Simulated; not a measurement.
Relaxation of [GeO2F]− (start shape: T-shaped, trans F/O). Method: PBE0-D3(BJ)/def2-TZVPD, restricted.

Input:
```yaml
crystal:
  periodic: [false, false, false]
  atoms:
    - { symbol: Ge, position_ang: [-0.4179, 0.0, -0.024] }
    - { symbol: F, position_ang: [-0.4179, 0.0, 1.7435] }
    - { symbol: O, position_ang: [-0.4179, 0.0, -1.6956] }
    - { symbol: O, position_ang: [1.2537, 0.0, -0.024] }
basis:
  gaussian: { orbitals: def2-TZVPD }
hamiltonian:
  xc: pbe0
  dispersion: d3bj
total_charge: -1
magnetization:
  spin_polarized: false
relax:
  f_tol: 0.004
  max_steps: 150
  escape_saddle: false
```

Output:

```
[...]
integrals: 0.09 GiB planned
991 factors; their error is unknown
mean field: 0.82 GiB planned
mean field evaluation 1: about -63307.7605 eV, gradient 6.7e1 eV
mean field evaluation 2: about -63152.5115 eV, gradient 2.4e2 eV
mean field evaluation 4: about -63313.6629 eV, gradient 4.2e1 eV
mean field evaluation 8: about -63316.8430 eV, gradient 3.2e-1 eV
mean field evaluation 16: about -63317.0976 eV, gradient 1.8e-1 eV
mean field evaluation 32: about -63316.5955 eV, gradient 7.4e0 eV
mean field -63317.09763379 eV, -2326.8604201715 hartree, gradient 1.9e-5 eV, S^2 0.000000; 2 other end points of the search recorded, 0 dependent functions left out
the calculation of the forces begins
reference -63317.09766617 eV, -2326.8604213614 hartree; 29, 29 occupied and 145, 145 virtual orbitals, 991 factors
relax step   1: F+E_penalty+E_count = -63317.14698759 eV  Δ(F+E_penalty+E_count) = +0.000e0 eV  max|allowed force component| = 4.813e0 eV/Å  Δτ_max = 0.0000 Å  (74 SCF iters, accepted)
these checks for a lower state are left out or cut short: starts, cluster_reference, orbital_swaps, neighbouring_geometries, increment
integrals: 0.09 GiB planned
991 factors; their error is unknown
mean field: 0.81 GiB planned
mean field -63318.94359593 eV, -2326.9282580291 hartree, gradient 1.3e-5 eV, S^2 0.000000; 0 other end points of the search recorded, 0 dependent functions left out
the calculation of the forces begins
reference -63318.94363021 eV, -2326.9282592888 hartree; 29, 29 occupied and 145, 145 virtual orbitals, 991 factors
relax step   2: F+E_penalty+E_count = -63318.99227577 eV  Δ(F+E_penalty+E_count) = -1.845e0 eV  max|allowed force component| = 3.971e0 eV/Å  Δτ_max = 0.1951 Å  (50 SCF iters, accepted)
these checks for a lower state are left out or cut short: starts, cluster_reference, orbital_swaps, neighbouring_geometries, increment
integrals: 0.09 GiB planned
991 factors; their error is unknown
mean field: 0.81 GiB planned
mean field -63320.06270601 eV, -2326.9693845660 hartree, gradient 2.0e-5 eV, S^2 0.000000; 0 other end points of the search recorded, 0 dependent functions left out
the calculation of the forces begins
reference -63320.06274140 eV, -2326.9693858663 hartree; 29, 29 occupied and 145, 145 virtual orbitals, 991 factors
relax step   3: F+E_penalty+E_count = -63320.11101219 eV  Δ(F+E_penalty+E_count) = -1.119e0 eV  max|allowed force component| = 2.908e0 eV/Å  Δτ_max = 0.1938 Å  (43 SCF iters, accepted)
these checks for a lower state are left out or cut short: starts, cluster_reference, orbital_swaps, neighbouring_geometries, increment
integrals: 0.09 GiB planned
991 factors; their error is unknown
mean field: 0.81 GiB planned
mean field -63320.66412321 eV, -2326.9914862402 hartree, gradient 2.0e-5 eV, S^2 0.000000; 0 other end points of the search recorded, 0 dependent functions left out
the calculation of the forces begins
reference -63320.66415855 eV, -2326.9914875389 hartree; 29, 29 occupied and 145, 145 virtual orbitals, 991 factors
relax step   4: F+E_penalty+E_count = -63320.71291071 eV  Δ(F+E_penalty+E_count) = -6.019e-1 eV  max|allowed force component| = 1.879e0 eV/Å  Δτ_max = 0.1995 Å  (39 SCF iters, accepted)
these checks for a lower state are left out or cut short: starts, cluster_reference, orbital_swaps, neighbouring_geometries, increment
integrals: 0.09 GiB planned
991 factors; their error is unknown
mean field: 0.82 GiB planned
mean field evaluation 64: about -63320.5745 eV, gradient 4.4e-1 eV
mean field -63320.82469321 eV, -2326.9973870788 hartree, gradient 1.4e-5 eV, S^2 0.000000; 0 other end points of the search recorded, 0 dependent functions left out
the calculation of the forces begins
reference -63320.82472845 eV, -2326.9973883742 hartree; 29, 29 occupied and 145, 145 virtual orbitals, 991 factors
relax step   5: F+E_penalty+E_count = -63320.87349259 eV  Δ(F+E_penalty+E_count) = -1.606e-1 eV  max|allowed force component| = 3.882e-1 eV/Å  Δτ_max = 0.1305 Å  (38 SCF iters, accepted)
these checks for a lower state are left out or cut short: starts, cluster_reference, orbital_swaps, neighbouring_geometries, increment
integrals: 0.09 GiB planned
991 factors; their error is unknown
mean field: 0.82 GiB planned
mean field -63320.82775304 eV, -2326.9974995258 hartree, gradient 1.3e-5 eV, S^2 0.000000; 0 other end points of the search recorded, 0 dependent functions left out
the calculation of the forces begins
reference -63320.82778832 eV, -2326.9975008221 hartree; 29, 29 occupied and 145, 145 virtual orbitals, 991 factors
relax step   6: F+E_penalty+E_count = -63320.87656187 eV  Δ(F+E_penalty+E_count) = -3.069e-3 eV  max|allowed force component| = 4.418e-2 eV/Å  Δτ_max = 0.0118 Å  (34 SCF iters, accepted)
these checks for a lower state are left out or cut short: starts, cluster_reference, orbital_swaps, neighbouring_geometries, increment
integrals: 0.09 GiB planned
991 factors; their error is unknown
mean field: 0.82 GiB planned
mean field -63320.82780276 eV, -2326.9975013530 hartree, gradient 1.2e-5 eV, S^2 0.000000; 0 other end points of the search recorded, 0 dependent functions left out
the calculation of the forces begins
reference -63320.82783804 eV, -2326.9975026492 hartree; 29, 29 occupied and 145, 145 virtual orbitals, 991 factors
relax step   7: F+E_penalty+E_count = -63320.87661206 eV  Δ(F+E_penalty+E_count) = -5.018e-5 eV  max|allowed force component| = 1.680e-3 eV/Å  Δτ_max = 0.0017 Å  (35 SCF iters, accepted)
integrals: 0.09 GiB planned
991 factors; their error is unknown
mean field: 0.82 GiB planned
mean field evaluation 96: about -63320.8278 eV, gradient 2.0e-1 eV
mean field -63320.82780276 eV, -2326.9975013530 hartree, gradient 1.5e-5 eV, S^2 0.000000; 1 other end points of the search recorded, 0 dependent functions left out
the calculation of the forces begins
reference -63320.82783804 eV, -2326.9975026492 hartree; 29, 29 occupied and 145, 145 virtual orbitals, 991 factors
Total energy: -63320.87664733 eV, -2326.9992963576 hartree
Atom 0 at     0.082436     0.000098    -0.142273 Å, force     0.000261    -0.000043    -0.001680 eV/Å
Atom 1 at    -0.812000    -0.000923     1.401722 Å, force    -0.000121     0.000010     0.001057 eV/Å
Atom 2 at    -0.983493    -0.000147    -1.410665 Å, force    -0.000113     0.000017     0.000045 eV/Å
Atom 3 at     1.713057     0.000972     0.151116 Å, force    -0.000026     0.000017     0.000578 eV/Å
Dipole moment:    -0.124070    -0.000133     0.214350 e Å
```

Vibrations at the relaxed geometry, end of the output:

```
these checks for a lower state are left out or cut short: stability, starts, cluster_reference, orbital_swaps, neighbouring_geometries, increment
integrals: 0.09 GiB planned
991 factors; their error is unknown
mean field: 0.82 GiB planned
mean field -63320.82779809 eV, -2326.9975011813 hartree, gradient 1.3e-6 eV, S^2 0.000000; 0 other end points of the search recorded, 0 dependent functions left out
the calculation of the forces begins
reference -63320.82783345 eV, -2326.9975024807 hartree; 29, 29 occupied and 145, 145 virtual orbitals, 991 factors
Total energy: -63320.87665722 eV, -2326.9992967212 hartree
Atom 0 at     0.082436     0.000098    -0.142273 Å, force     0.000204    -0.000044    -0.001592 eV/Å
Atom 1 at    -0.812001    -0.000923     1.401722 Å, force    -0.000099     0.000010     0.001006 eV/Å
Atom 2 at    -0.983493    -0.000147    -1.410665 Å, force    -0.000035     0.000017     0.000069 eV/Å
Atom 3 at     1.713057     0.000972     0.151116 Å, force    -0.000070     0.000017     0.000518 eV/Å
Dipole moment:    -0.124070    -0.000133     0.214350 e Å
Vibrations: 254.64 273.32 280.49 600.94 868.54 976.72 cm⁻¹, zero-point energy 0.201763 eV
```

Outcome: the intended bonds are there, in a shape that is planar with angles of 110°, 110° and 140°; minimum. Bonds are judged by distance (1.2 times the sum of covalent radii, 1.32 for bridging hydrogen, 1.5 where pieces are held stiffly; atoms across a flat four-ring of two O, N, S or halogen bridges, and doubly bridged s-block atoms, are not joined).
